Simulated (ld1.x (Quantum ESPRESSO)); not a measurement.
## Logarithmic derivatives: Fr, PAW

francium (Fr), PAW, made with ld1.x (Quantum ESPRESSO) 7.5 (LDA (PZ), non-relativistic). Core [Xe] 4f14 5d10, reference 6s2 6p6 6d0 7s1 7p0. Waves: 6s (bound): rcut 3.00, rcutus 3.90 bohr; 7s (bound): rcut 3.00, rcutus 3.90 bohr; 6p (bound): rcut 3.40, rcutus 4.25 bohr; 7p (bound, empty): rcut 3.40, rcutus 4.25 bohr; 6d (bound, empty): rcut 4.45, rcutus 4.70 bohr; 6d channel at 1.25 Ry: rcut 4.45, rcutus 4.70 bohr. Local part: all-electron potential smoothed inside 4.15 bohr (lloc = -1). Core correction: a·sin(br)/r model core, default radius (core density twice the valence density). Augmentation charge: PSQ, inside the norm-conserving radii.

The phase is arctan(r·u′/u) with u = r·R(r), unwrapped; energies in Ry, scanned from -4 to 5 Ry. A pole is an energy at which the radial function vanishes at the test radius. The pseudo phase is shifted by a multiple of π to meet the all-electron one at the reference energy, and phase errors are pseudo minus all-electron; the curves can meet again beyond the range given. Levels narrower than the energy grid can be missing from the lists of poles.

Q: For each channel, where are the poles, and over which energies does the pseudopotential scatter like the atom?

A:

| channel | radius (bohr) | reference energy (Ry) | poles, all-electron | poles, pseudo | unbroken range about the reference energy with phases within 0.05 rad | phase error 1 Ry above the reference energy (rad) |
| --- | --- | --- | --- | --- | --- | --- |
| s | 5.09 | -0.15 | -1.68, 0.52, 3.06 | -1.68, 0.36, 2.73 | below -0.1 | -0.156 |
| p | 5.09 | -0.06 | -0.91, 0.96, 3.63 | -0.91, 0.67, 2.63 | below 0.1 | -0.257 |
| d | 5.09 | -0.07 | 0.16, 1.93, 4.80 | 0.16, 1.84, 3.81 | below 0.8 | -0.052 |

The ghost test of this file was not conclusive. Its overlap operator is not positive definite in a basis up to 400 Ry (lowest eigenvalue s -2.64), so the file is unfit for use: the generalised eigenproblem breaks down once the basis is large enough, and its test numbers describe a broken file.

Phases in the s channel:

```
E (Ry)  all-electron  pseudo
 -4.00         1.468   1.468
 -3.76         1.465   1.465
 -3.52         1.461   1.461
 -3.28         1.456   1.456
 -3.04         1.451   1.452
 -2.80         1.446   1.446
 -2.56         1.439   1.439
 -2.32         1.431   1.431
 -2.08         1.420   1.421
 -1.84         1.404   1.405
 -1.60        -1.730  -1.729
 -1.36        -1.759  -1.758
 -1.12        -1.787  -1.785
 -0.88        -1.829  -1.826
 -0.64        -1.905  -1.899
 -0.40        -2.096  -2.082
 -0.16        -3.050  -3.050
  0.08        -4.367  -4.460
  0.32        -4.624  -4.692
  0.56        -4.728  -4.809
  0.80        -4.800  -4.935
  1.04        -4.879  -5.227
  1.28        -5.013  -6.662
  1.52        -5.450  -7.501
  1.76        -7.074  -7.679
  2.00        -7.574  -7.754
  2.24        -7.708  -7.798
  2.48        -7.772  -7.829
  2.72        -7.812  -7.853
  2.96        -7.843  -7.875
  3.20        -7.868  -7.894
  3.44        -7.893  -7.915
  3.68        -7.921  -7.939
  3.92        -7.956  -7.968
  4.16        -8.011  -8.008
  4.40        -8.123  -8.073
  4.64        -8.544  -8.207
  4.88       -10.285  -8.630
```

Time and hardware: the calculation behind this took 1.3 s of wall time on one thread (processor not recorded).
